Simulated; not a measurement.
The first iterations of a band of ClGeH3 + H3P (9 atoms, charge 0, multiplicity 1).

These are results of RKS PBE0-D4/def2-SVP, not measurements.

* movable images: 9
* climbing image: yes
* spring: 5.0 eV/Å²
* optimiser: quadratic models (default)
* start path: through a guess of the saddle point
* force threshold: 0.05 eV/Å
* iteration limit: 29
* end points: relaxed

First end point:

```xyz
9
Properties=species:S:1:pos:R:3
Ge -0.256 0.358 -0.184
H -0.410 0.305 1.341
H 1.192 0.100 -0.620
H -0.792 1.676 -0.760
Cl -1.476 -1.231 -1.013
P 1.407 -3.189 1.410
H 0.245 -2.971 0.607
H 2.250 -2.440 0.530
H 1.142 -2.058 2.243
```

Last end point:

```xyz
9
Properties=species:S:1:pos:R:3
Ge 0.058 -0.675 -0.338
H 0.677 0.841 2.680
H 1.169 0.381 -0.450
H -1.196 -0.103 0.341
Cl -0.519 -1.189 -2.370
P 0.824 -2.535 0.808
H -0.269 -3.345 0.370
H 1.672 -2.941 -0.267
H 0.888 0.116 2.781
```

| iteration | highest image above the first end (eV) | largest band force component (eV/Å) |
| --- | --- | --- |
| 1 | 5.138 | 6.902 |
| 2 | 3.872 | 3.939 |
| 3 | 3.121 | 2.025 |
| 4 | 3.098 | 0.915 |
| 5 | 3.240 | 1.788 |
| 6 | 3.001 | 0.924 |
| 7 | 2.804 | 0.996 |
| 8 | 2.672 | 0.520 |
| 9 | 2.548 | 1.735 |

Problem. Does the band converge within its limit, and where does its top end?

Solution. It converged. It ended after 29 iterations with the highest image 2.739 eV above the first end. Neighbouring images differ by up to 2.2 eV, so the band resolves the path poorly. A vibrational analysis at the climbing image gives one clearly imaginary mode, 1398i cm⁻¹: a first-order saddle point. The orbitals stay closed-shell, which can raise the energy where a bond breaks towards radicals; this wasn't checked here.

The run took 20 min on 2 threads of Intel(R) Xeon(R) Platinum 8175M CPU @ 2.50GHz (Skylake/Cascade Lake), with other jobs on the host, peak memory 0.27 GiB.
